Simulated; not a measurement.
Gas-phase electronic energies from the program, PBE0-D4/def2-TZVP geometries. CCSD(T)/CBS is the MP2 limit (def2-TZVPP, def2-QZVPP) plus CCSD(T) − MP2 in def2-TZVPP, frozen cores. This one scheme is used for every species. Functionals use def2-TZVPP. Each species was taken in one conformer, which may not be the lowest.

`B[SiH](C)C` + CH₃OH → `B[SiH](C)CO` + CH₄  (formal exchange of groups at the Si–C bond)

```tsv
species	PBE0 energy (Eh)
`B[SiH](C)C`	-395.72919
CH₃OH	-115.63988
`B[SiH](C)CO`	-470.88998
CH₄	-40.47541
```

Problem. Work out ΔE.

Solution. ΔE = (-470.88998) + (-40.47541) − (-395.72919) − (-115.63988) = 0.00368 Eh = +9.7 kJ/mol. CCSD(T)/CBS gives +8.5 kJ/mol.

Largest T1 diagnostic among the species: 0.011.

The D4 term adds −3.8 kJ/mol with B3LYP and −2.2 kJ/mol with PBE0; it sums over pairs of atoms, weighted by their polarisabilities, and B3LYP, whose exchange is more repulsive, gets the larger term. From PBE to PBE0 (25 % exact exchange), in def2-TZVPP and without D4, ΔE moves by +3.9 kJ/mol. In def2-TZVPP, CCSD(T) changes the Hartree–Fock value by −9.3 kJ/mol (the triples alone add −2.0 kJ/mol) and MP2 changes it by −8.9 kJ/mol.

B3LYP here is the variant with VWN-RPA as its local correlation; programs differ in this.

Wall-clock times of runs on species here (5 to 14 atoms): PBE0-D4/def2-TZVPP single point (4 runs), 0.25 to 2.5 s each on 2 to 4 threads; CCSD(T)/def2-QZVPP single point (2 runs), 4.8 to 87 s each on 2 threads. They ran on AMD EPYC 9B14 or Intel Xeon Platinum 8375C (where recorded). Some hosts were shared, so the times are rough. The program was a development build.
